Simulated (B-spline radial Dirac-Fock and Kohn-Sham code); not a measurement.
## Conversion-electron coefficients: Sg, 1020 keV

Z = 106 (seaborgium), transition energy 1020 keV. These are calculated numbers from a radial finite-basis atomic code; the model is a Dirac-Hartree-Slater potential of the neutral atom with a Latter tail (no hole, which puts coefficients of high multipoles low close above an edge), finite nucleus with surface currents. Subshells that would emit electrons below 1 keV are left out.

| subshell | electron energy (keV) | E1 | E4 | M1 | M4 | M5 |
| --- | --- | --- | --- | --- | --- | --- |
| K | 854.29 | 0.00496 | 0.0659 | 0.0947 | 0.410 | 0.603 |
| L1 | 987.11 | 0.000799 | 0.0236 | 0.0187 | 0.141 | 0.254 |
| L2 | 988.00 | 0.000158 | 0.0351 | 0.00349 | 0.0474 | 0.102 |
| L3 | 996.04 | 4.23e-05 | 0.00195 | 4.43e-05 | 0.0179 | 0.0623 |
| M1 | 1011.30 | 0.000190 | 0.00647 | 0.00459 | 0.0381 | 0.0713 |
| M2 | 1011.74 | 4.27e-05 | 0.0103 | 0.000967 | 0.0140 | 0.0307 |
| M3 | 1013.66 | 1.24e-05 | 0.000612 | 1.31e-05 | 0.00590 | 0.0210 |
| M4 | 1014.36 | 1.61e-07 | 3.52e-05 | 1.94e-07 | 0.000150 | 0.000633 |
| M5 | 1014.71 | 2.22e-07 | 7.93e-06 | 1.87e-07 | 2.47e-05 | 0.000187 |
| total |  | 0.00630 | 0.151 | 0.125 | 0.697 | 1.20 |

Task: For a pure M5 transition, what fraction of decays emits a photon?

Result: 1/(1 + α) = 0.456 with the total α = 1.20; the total includes the outer subshells that are not listed.
